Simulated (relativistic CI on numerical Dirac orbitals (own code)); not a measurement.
## Energy levels of Ra LXXXVII

Calculated at this level of theory: Dirac-Coulomb-Breit CI, orbitals from a KLI potential per configuration, model QED, unscaled Slater integrals (own radial code, finite nucleus).

Configuration list: 1s², 1s2s, 1s2p, 1s3s, 1s3p, 1s3d, 1s4s, 1s4p, 1s4d, 1s4f, 1s5s, 1s5p, 1s5d, 1s5f, 1s5g, 1s6s, 1s6p, 1s6d, 2s². Levels of other configurations are missing.

```csv
No.,Configuration,Term,J,E (eV),%,Landé g,Lifetime (s),jj configuration (%)
1,1s²,¹S,0,0,100,,,closed (100)
2,1s2s,³S,1,86715,100,1.808,1.39e-14,1s 2s (100)
3,1s2p,³P°,1,86857,67,1.141,3.98e-17,1s 2p1/2 (100)
4,1s2s,¹S,0,86944,100,,,1s 2s (100)
5,1s2p,³P°,0,86947,100,,,1s 2p1/2 (100)
6,1s2p,³P°,2,90384,100,1.382,5.12e-15,1s 2p3/2 (100)
7,1s2p,¹P°,1,90445,67,1.174,2.32e-17,1s 2p3/2 (100)
8,1s3s,³S,1,103899,100,1.830,1.21e-15,1s 3s (100)
9,1s3p,³P°,1,103936,67,1.164,1.32e-16,1s 3p1/2 (100)
10,1s3p,³P°,0,103959,100,,5.62e-16,1s 3p1/2 (100)
11,1s3s,¹S,0,103960,100,,1.29e-15,1s 3s (100)
12,1s3p,³P°,2,104987,100,1.405,9.36e-16,1s 3p3/2 (100)
13,1s3d,³D,2,104996,60,1.004,2.24e-16,1s 3d3/2 (100)
14,1s3d,³D,1,105004,100,0.546,2.33e-16,1s 3d3/2 (100)
15,1s3p,¹P°,1,105006,67,1.212,7.45e-17,1s 3p3/2 (100)
16,1s3d,³D,3,105273,100,1.263,2.71e-16,1s 3d5/2 (100)
17,1s3d,¹D,2,105278,60,1.092,2.57e-16,1s 3d5/2 (100)
18,1s4s,³S,1,109739,100,1.838,1.88e-15,1s 4s (100)
19,1s4p,³P°,1,109754,67,1.171,3.12e-16,1s 4p1/2 (100)
20,1s4p,³P°,0,109763,100,,9.83e-16,1s 4p1/2 (100)
21,1s4s,¹S,0,109764,100,,1.95e-15,1s 4s (100)
22,1s4p,³P°,2,110193,100,1.413,1.52e-15,1s 4p3/2 (100)
23,1s4d,³D,2,110196,60,1.012,5.04e-16,1s 4d3/2 (100)
24,1s4d,³D,1,110199,100,0.559,5.31e-16,1s 4d3/2 (100)
25,1s4p,¹P°,1,110201,67,1.225,1.73e-16,1s 4p3/2 (100)
26,1s4d,³D,3,110314,100,1.271,6.27e-16,1s 4d5/2 (100)
27,1s4f,³F°,3,110314,57,0.985,1.17e-15,1s 4f5/2 (100)
28,1s4f,³F°,2,110316,100,0.702,1.17e-15,1s 4f5/2 (100)
29,1s4d,¹D,2,110316,60,1.103,5.83e-16,1s 4d5/2 (100)
30,1s4f,³F°,4,110370,100,1.201,1.23e-15,1s 4f7/2 (100)
```

Energies count from the lowest computed level; ° marks odd parity; lifetimes are radiative, by E1, M1, E2, M2 decay to levels of this space only; some are left blank where a channel outside the calculation adds to the decay or the decay crosses a small, uncertain gap. Filled j subshells are mostly left out of the jj labels.

The mean weight of the leading LS term, summed over parents, in these 30 levels is 87 %, and that of the leading jj configuration (from the same eigenvectors) 100 %, so jj coupling describes them better and the LS labels are nominal.

At this charge energies of transitions that change n are usually good to better than 1 %, and those within a shell (Δn = 0) to a few per cent.

LS names give the leading component of a level, which can be under half, so a name can repeat, a term be missing and a line seem to break the LS rules.

Time and hardware: a run of the calculation behind this took 2.4 s of wall time on one thread (processor not recorded).
